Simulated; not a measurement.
Which is lower?

Two relaxed structures of C2H4SSi, singlet (PBE0-D4/def2-TZVP; forces vanish, vibrations not checked).

A:

```csv
atom,x (Å),y (Å),z (Å)
C1,-0.6845,1.0223,-0.1261
Si2,-0.3412,-0.7960,0.2066
C3,1.2975,-1.2659,-0.2283
S4,2.5672,-1.8851,-0.8549
H5,-1.7616,1.1952,-0.1644
H6,-0.2549,1.6595,0.6487
H7,-0.2626,1.3054,-1.0918
H8,-0.5600,-1.2354,1.6101
```

B:

```csv
atom,x (Å),y (Å),z (Å)
C1,-0.5654,0.9638,-0.2895
Si2,0.1519,-0.2789,0.6306
C3,1.5830,-1.2837,0.0203
S4,2.2850,-1.0806,-1.4211
H5,1.9669,-2.0600,0.6894
H6,-1.4032,1.5422,0.0817
H7,-0.2087,1.2198,-1.2803
H8,-0.3235,-0.6403,1.9849
```

Computed with an electronic-structure code (basis: def2-TZVPP); correlated methods freeze the cores. B3LYP uses VWN-RPA correlation.

Task: Which structure is lower at CCSD(T), and by how much? (An estimate is asked for; the value comes from the calculation.)

Result: By the calculation: A, by 5.19 kcal/mol (electronic energy, against the other). By their contacts, A is C₂H₄SSi (C[SiH]=C=S) and B is C₂H₄SSi (C=[SiH]C=S).

Task: Do the other methods give the same order? (A judgement: the text doesn't fix the answer.)

Result: The calculation gives: Not all: HF gives the other order.

```json
{"method": "PBE-D4", "E(B) − E(A) (kcal/mol)": "7.33"}
{"method": "r2SCAN-D4", "E(B) − E(A) (kcal/mol)": "7.52"}
{"method": "PBE0-D4", "E(B) − E(A) (kcal/mol)": "5.49"}
{"method": "B3LYP-D4", "E(B) − E(A) (kcal/mol)": "4.99"}
{"method": "wB97M-V", "E(B) − E(A) (kcal/mol)": "3.23"}
{"method": "HF", "E(B) − E(A) (kcal/mol)": "-1.24"}
{"method": "MP2", "E(B) − E(A) (kcal/mol)": "6.21"}
{"method": "CCSD", "E(B) − E(A) (kcal/mol)": "3.17"}
{"method": "CCSD(T)", "E(B) − E(A) (kcal/mol)": "5.19"}
```

No T1 diagnostic of these runs exceeds 0.018. The restricted Hartree–Fock reference is unstable towards an unrestricted one at one or more of these structures.

For scale, one of the runs: CCSD(T)/def2-TZVPP, 202 basis functions, launched by `dft run in.yaml --threads 2 --pin off --events-out ev --progress --plain --max-ram 4352MiB`. Hardware: 2 CPU threads of an Arm Neoverse V2, shared host. Wall time 52 s; peak host memory 2.3 GiB.
